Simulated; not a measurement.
Species: Tb V. Configuration: [Xe] 4f7.

Method: scalar-relativistic Kohn-Sham, SCAN, spin-polarised, spherical densities, finite nucleus; open shells are filled with parallel spins first (spin-orbit coupling, left out, can overturn this in heavy ions); meta-GGA in the generalised Kohn-Sham scheme; Fermi nuclear charge, rms radius 5.06 fm; computed with a radial shooting solver on a logarithmic mesh with Libxc functionals.

Energy parts (hartree):
| part | energy |
|---|---|
| total | -11707.1324 |
| kinetic | 12599.7734 |
| electron-nucleus | -28491.3882 |
| Hartree | 4440.1677 |
| exchange-correlation | -255.6853 |

Orbitals (lengths in bohr, moments of r in powers of bohr; <r^-3> diverges for s and p1/2):
orbital  occ.  eigenvalue (hartree)  <r^-3>   <1/r>      <r>
1s down     1             -1910.221       -   73.09  0.02151
1s up       1             -1910.221       -   73.09  0.02151
2s up       1             -319.1193       -   16.99  0.09145
2s down     1             -319.1144       -   16.99  0.09145
2p up       3             -283.6259   12100   15.81  0.08089
2p down     3             -283.6223   12100   15.81  0.08089
3s up       1             -72.77089       -   6.247   0.2391
3s down     1             -72.63861       -   6.257   0.2388
3p up       3             -61.74843    2558   5.856   0.2381
3p down     3             -61.61205    2567   5.866   0.2377
3d up       5             -47.37968   342.4   5.547   0.2169
3d down     5             -47.26892   343.7   5.556   0.2164
4s up       1             -16.26937       -   2.633   0.5397
4s down     1             -15.97023       -   2.628   0.5403
4p up       3             -12.60826   574.4   2.422   0.5706
4p down     3             -12.30988   570.9   2.417   0.5717
4d up       5              -7.57219   65.24   2.143   0.6174
4d down     5              -7.26983   64.58   2.134   0.6202
5s up       1              -3.49833       -   1.051    1.262
5s down     1              -3.40220       -   1.024    1.289
5p up       3              -2.55965   89.15  0.9100    1.435
5p down     3              -2.48392   83.58  0.8878    1.465
4f up       7              -2.09828   9.627   1.647   0.7704

The highest occupied level is 4f up at -57.097 eV. Summed over all electrons, <r^2> = 31.49 bohr^2, which gives a Langevin (diamagnetic) susceptibility term of -24.9 x 10^-6 cm^3/mol.

Empty levels of this run are not shown, since the potential may be unsettled where no density lies.

The calculation behind this took 0.25 s of wall time on one thread (processor not recorded).
